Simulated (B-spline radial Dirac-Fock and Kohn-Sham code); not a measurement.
Mt⁴⁺: photoemission with 141 eV photons

System: meitnerium as Mt⁴⁺, configuration 1s2 2s2 2p6 3s2 3p6 3d10 4s2 4p6 4d10 4f14 5s2 5p6 5d10 5f14 6s2 6p6 6d5 (predicted ground configuration).

These are calculated numbers from a radial atomic solver; the model is independent-particle photoionisation in a Dirac-Hartree-Slater potential with a Latter tail, all multipoles, thresholds from Dirac-Fock ΔSCF. The asymmetry parameter β is from the dipole term alone. Kinetic energies are from the vacuum level. Open shells are spread statistically over j, without multiplet splitting.

```
subshell  electrons  binding (eV)  kinetic (eV)  σ (kb)     β
   5f5/2          6         105.2         35.80   12200  0.34
   5f7/2          8         100.4         40.62       ?     ?
   6p1/2          2         131.2          9.83     686  1.94
   6p3/2          4         95.66         45.34     286  0.47
   6d3/2          2         52.50         88.50    95.3  1.78
   6d5/2          3         49.89         91.11     106  1.85
```

Task: What are σ and β for 5f7/2?

Result: σ = 16000 kb, the largest of all subshells and 55 % of the total, and β = 0.32.

At such low photon energies correlation between channels can change these cross sections by tens of per cent.
